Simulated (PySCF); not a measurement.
# `F[C@H]([SiH3])[C@@H]1CC[SiH2]1`, C4H11FSi2

Cartesian coordinates in Å; atom numbers follow the order of the lines, from 1:
```xyz
18

F     1.485   -1.082   -1.669
C     1.118   -0.046   -0.795
Si    2.684    0.397    0.221
C    -0.069   -0.491    0.031
C    -1.349   -0.816   -0.775
C    -2.397   -0.073    0.078
Si   -1.020    0.819    1.056
H     0.823    0.776   -1.460
H     3.046   -0.764    1.031
H     2.347    1.544    1.066
H     3.754    0.720   -0.720
H     0.234   -1.357    0.624
H    -1.289   -0.393   -1.777
H    -1.540   -1.884   -0.875
H    -2.993   -0.759    0.677
H    -3.090    0.529   -0.505
H    -0.985    0.677    2.511
H    -0.769    2.207    0.662
```

Method used: TDDFT CAM-B3LYP/def2-SVPD circular dichroism and optical rotation, one conformer, gas phase (PySCF). Geometry: GFN2-xTB.

The molecule is flexible and this is one conformer; a measurement averages over conformers.

Stereocentres: C2 R, C4 S.

(1) What is the specific rotation at 633, 589.3, 546, 436, 405, 365, 355 nm?

(2) And for the mirror image at 589.3 nm?

(3) What is the molar rotation [Φ] = [α]·M/100 of the geometry above at 589.3 nm?

Answers

(1) [α] in deg dm⁻¹ (g/mL)⁻¹:
| λ (nm) | origin-invariant length gauge | modified velocity gauge | length gauge (centre of mass) | isotropic polarisability (au) |
| --- | --- | --- | --- | --- |
| 633 | +84.5 | +84.8 | +84.5 | 101.0 |
| 589.3 | +99.4 | +99.8 | +99.5 | 101.4 |
| 546 | +118.6 | +119.0 | +118.7 | 101.9 |
| 436 | +205.3 | +205.3 | +205.5 | 104.0 |
| 405 | +248.7 | +248.4 | +248.9 | 104.9 |
| 365 | +330.1 | +328.9 | +330.5 | 106.5 |
| 355 | +357.2 | +355.6 | +357.6 | 107.0 |

(2) -99.4 deg dm⁻¹ (g/mL)⁻¹ (origin-invariant length gauge): the same size and the opposite sign.

(3) With M = 134.30 g/mol, +133.5 deg cm² dmol⁻¹ (origin-invariant length gauge).

The first excitation lies at 6.97 eV (178 nm) with R = -9.5 × 10⁻⁴⁰ esu² cm² (velocity form).

The PySCF run behind this (18 atoms in its input) needed 2.1 min of wall time on one thread of Arm Neoverse V2, with a peak memory of 1.2 GiB. The host was shared with other jobs.
